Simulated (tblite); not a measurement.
C7H11OP.
Numbering: `[CH3:1][O:2][c:3]1[cH:4][c:5]([CH3:6])[pH:7][c:8]1[CH3:9]` (hydrogens: H10, H11, H12 on C1; H13 on C4; H14, H15, H16 on C6; H17 on P7; H18, H19, H20 on C9)

Structure used (GFN2-xTB), in Å, numbered top down from 1:
```
atom  x, y, z in Å
C1    -1.746   -2.241   -0.360
O2    -1.787   -0.841   -0.475
C3    -0.640   -0.143   -0.232
C4     0.636   -0.732    0.115
C5     1.620    0.160    0.332
C6     3.032   -0.152    0.698
P7     1.047    1.849   -0.039
C8    -0.637    1.215   -0.263
C9    -1.810    2.080   -0.597
H10   -1.044   -2.684   -1.074
H11   -2.754   -2.586   -0.589
H12   -1.482   -2.557    0.655
H13    0.773   -1.797    0.218
H14    3.426    0.596    1.384
H15    3.662   -0.150   -0.192
H16    3.101   -1.134    1.164
H17    0.917    2.232    1.301
H18   -1.918    2.881    0.133
H19   -2.714    1.477   -0.603
H20   -1.687    2.537   -1.579
```

Computed with GFN2-xTB (tblite): harmonic, unscaled wavenumbers at the GFN2-xTB geometry, gas phase. The method is semi-empirical: single wavenumbers can be off by several per cent or more. Modes of hydrogen on phosphorus can be 10 to 20 % off. One conformer, not necessarily the lowest. The optimisation stopped once no atom felt more than 0.01 eV/Å.

Lowest wavenumbers of the output (negative numbers stand for imaginary wavenumbers):
```
mode    cm-1
  1     -32.1
  2      60.2
  3      71.3
  4     122.6
  5     178.7
  6     188.7
  7     225.5
  8     243.1
  9     280.1
 10     316.6
 11     350.5
 12     428.7
 13     447.2
 14     542.7
 15     571.0
```

Task: Is this structure a minimum?

Result: Not by this Hessian. 1 mode is imaginary beyond 20i (32i cm⁻¹), so at this level the point lies at or near a first-order saddle. The curvature is small, so loose convergence or finite differences may be the whole cause.

Task: Which atoms move in the imaginary mode?

Result: 32i: H20 (methyl hydrogen) 32 %, H18 (methyl hydrogen) 30 %, H19 (methyl hydrogen) 29 %. These are shares of the mass-weighted motion.

Task: What is the remedy?

Result: Step along that mode in both directions, optimise again with tighter thresholds and repeat the frequencies. The zero-point energy of this point (99.4 kcal/mol) counts the 53 real modes alone, and thermal corrections from it aren't those of a minimum.
